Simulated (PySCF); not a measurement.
A series of related molecules.

All values: CAM-B3LYP/def2-SVPD (PySCF) at PBE0-D3(BJ)/def2-SVP geometries, gas phase, one conformer each. Core orbitals are frozen in the response; Δα² is half the sum of the squared differences of the principal polarisabilities.

Question: Rank by vertical ionisation energy (ΔSCF), lowest first.
A. `CCSC(F)(F)F`
B. `CCB(F)F`
C. `CCC(C)=S`
D. `CCOC(F)(F)F`
E. `CCn1cccc1`
F. `CCN([SiH3])[SiH3]`

Answer: E (8.05 eV), C (8.48 eV), F (8.89 eV), A (9.86 eV), D (11.86 eV), B (12.07 eV).

Question: Rank by dipole moment, highest first.
A. `[CH3:1][CH2:2]/[CH:3]=[N:4]\[CH3:5]` with C1–C2–C3–N4 -127°
B. `[CH3:1][CH2:2][c:3]1[cH:4][cH:5][cH:6][s:7]1` with C1–C2–C3–C4 107°
C. `[CH3:1][CH2:2][B:3]([F:4])[F:5]` with C1–C2–B3–F4 -10° (ethyldifluoroborane)
D. `[CH3:1][CH2:2][N:3]([SiH3:4])[SiH3:5]` with C1–C2–N3–Si4 84°
E. `[CH3:1][CH2:2][N:3]1[CH2:4][CH2:5][CH2:6][CH2:7]1` with C1–C2–N3–C4 66°, C2–N3–C4–C5 169°, N3–C4–C5–C6 -22°, C4–C5–C6–C7 -4°, C5–C6–C7–N3 29° (1-ethylpyrrolidine)
F. `[CH3:1][CH2:2][O:3][CH:4]([F:5])[F:6]` with C1–C2–O3–C4 -174°, C2–O3–C4–F5 -68°

Answer: F (3.04 D), A (2.10 D), C (1.75 D), D (0.90 D), B (0.70 D), E (0.48 D).

Question: Rank by HOMO–LUMO gap, highest first.
A. `CCSC(F)(F)F`
B. `CCc1cccs1`
C. `CCB(OC)OC`
D. `CCN1CCCC1`
E. `CC/C=N\C`
F. `CCB(F)F`

Answer: F (11.80 eV), C (10.51 eV), A (9.66 eV), E (9.34 eV), D (8.94 eV), B (8.48 eV).

All values together:

```
           SMILES    formula  μ (D)  HOMO (eV)  LUMO (eV)  α (Å³)  Δα (Å³)  electrons  α per electron (Å³)  ΔSCF removal energy (eV)
      CCOC(F)(F)F    C3H5F3O   2.74     -10.81       1.20    6.77     1.56         58                0.117                     11.86
         CC/C=N\C      C4H9N   2.10      -8.27       1.07    8.82     3.77         40                0.220                      9.10
CCN([SiH3])[SiH3]  C2H11NSi2   0.90      -8.33       1.02   12.86     2.04         58                0.222                      8.89
         CCC(C)=S      C4H8S   3.03      -7.63      -0.84   10.68     4.15         48                0.223                      8.48
        CCB(OC)OC   C4H11BO2   1.41      -9.58       0.93   10.62     2.82         56                0.190                     10.37
         CCOC(F)F    C3H6F2O   3.04     -10.32       1.24    6.79     1.61         50                0.136                     11.35
        CCN1CCCC1     C6H13N   0.48      -7.49       1.45   11.90     2.40         56                0.212                      8.14
      CCSC(F)(F)F    C3H5F3S   2.68      -8.88       0.78    9.08     2.93         66                0.138                      9.86
        CCc1cccs1      C6H8S   0.70      -7.82       0.66   12.94     5.60         60                0.216                      8.48
        CCn1cccc1      C6H9N   2.24      -7.29       1.30   11.41     4.71         52                0.219                      8.05
          CCB(F)F    C2H5BF2   1.75     -10.94       0.86    5.80     1.12         40                0.145                     12.07
```

Conformers: `[CH3:1][CH2:2][O:3][C:4]([F:5])([F:6])[F:7]` with C1–C2–O3–C4 -178°; `[CH3:1][CH2:2]/[CH:3]=[N:4]\[CH3:5]` with C1–C2–C3–N4 -127°; `[CH3:1][CH2:2][N:3]([SiH3:4])[SiH3:5]` with C1–C2–N3–Si4 84°; `[CH3:1][CH2:2][C:3]([CH3:4])=[S:5]` with C1–C2–C3–C4 67°; `[CH3:1][CH2:2][B:3]([O:4][CH3:5])[O:6][CH3:7]` with C1–C2–B3–O4 179°, C2–B3–O4–C5 0°, C2–B3–O6–C7 -179°; `[CH3:1][CH2:2][O:3][CH:4]([F:5])[F:6]` with C1–C2–O3–C4 -174°, C2–O3–C4–F5 -68°; `[CH3:1][CH2:2][N:3]1[CH2:4][CH2:5][CH2:6][CH2:7]1` with C1–C2–N3–C4 66°, C2–N3–C4–C5 169°, N3–C4–C5–C6 -22°, C4–C5–C6–C7 -4°, C5–C6–C7–N3 29°; `[CH3:1][CH2:2][S:3][C:4]([F:5])([F:6])[F:7]` with C1–C2–S3–C4 179°; `[CH3:1][CH2:2][c:3]1[cH:4][cH:5][cH:6][s:7]1` with C1–C2–C3–C4 107°; `[CH3:1][CH2:2][n:3]1[cH:4][cH:5][cH:6][cH:7]1` with C1–C2–N3–C4 -87°; `[CH3:1][CH2:2][B:3]([F:4])[F:5]` with C1–C2–B3–F4 -10°.

By how much does the ΔSCF value exceed −ε(HOMO) over the species that have both?

By 0.56 to 1.13 eV, 0.84 eV on average, over 11 species.

Cost: 11 timed runs behind this (TDDFT CAM-B3LYP/def2-SVPD; inputs of 10 to 20 atoms) took 43 s to 9.1 min of wall time each (median 64 s), on one thread of various Arm Neoverse and Intel Xeon processors (where recorded). Some hosts were shared with other jobs, which can slow a run.
